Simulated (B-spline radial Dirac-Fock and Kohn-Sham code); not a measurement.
Es³⁷⁺: scattering cross sections and density moments

System: einsteinium as Es³⁷⁺, configuration [Kr] 4d10 4f14 5s2.

Input of the calculation (task.json; shells as n, l, electrons):

```json
{"items": [{
  "Z": 99,
  "q": 37,
  "cfg": [[1, 0, 2], [2, 0, 2], [2, 1, 6], [3, 0, 2], [3, 1, 6], [3, 2, 10], [4, 0, 2], [4, 1, 6], [4, 2, 10], [4, 3, 14], [5, 0, 2]],
  "A": 252,
  "rrms": 5.8505,
  "do": ["scatter"],
  "s": [0.0, 0.05, 0.1, 0.15, 0.2, 0.25, 0.3, 0.35, 0.4, 0.45, 0.5, 0.6, 0.7, 0.8, 0.9, 1.0, 1.1, 1.2, 1.4, 1.6, 1.8, 2.0, 2.5, 3.0, 3.5, 4.0, 5.0, 6.0],
  "pz": [0, 0.1, 0.2, 0.3, 0.4, 0.5, 0.6, 0.8, 1.0, 1.2, 1.4, 1.6, 1.8, 2.0, 2.5, 3.0, 4.0, 5.0, 7.0, 10.0, 15.0, 20.0, 30.0, 40.0, 60.0, 100.0],
  "hv_scatter": [1000, 5000, 8047.8, 17479.3, 20000, 100000, 200000, 1000000]
}]}
```

Command: `python xray_run.py task.json out`

These are calculated numbers from a radial atomic solver; the model is configuration-average Dirac-Fock orbitals.

```
Sum of ⟨r⟩                          : 13.48 bohr
Sum of ⟨r²⟩                         : 4.357 bohr²
Sum of ⟨1/r⟩                        : 856.06 per bohr
Langevin diamagnetic susceptibility : -3.45 × 10⁻⁶ cm³/mol
Lamb shielding (α²/3)Σ⟨1/r⟩         : 15200 ppm
```

Coherent scattering is the Thomson cross section weighted by f₀², without anomalous dispersion; incoherent scattering is Klein-Nishina weighted by S. The Lamb formula is the non-relativistic shielding expression. Electron correlation is left out. A dash stands where the photon energy is too low for the impulse approximation behind that column.

```csv
hν (keV),coherent (b),incoherent (b),incoherent per electron (b)
1,2549,–,–
5,2357,–,–
8.0478,2094,2.881,0.0465
17.4793,1248,8.028,0.129
20,1083,9.247,0.149
100,112.7,22.25,0.359
200,34.60,21.75,0.351
1000,1.760,12.82,0.207
```

Incoherent scattering overtakes coherent scattering between 200 and 1000 keV.
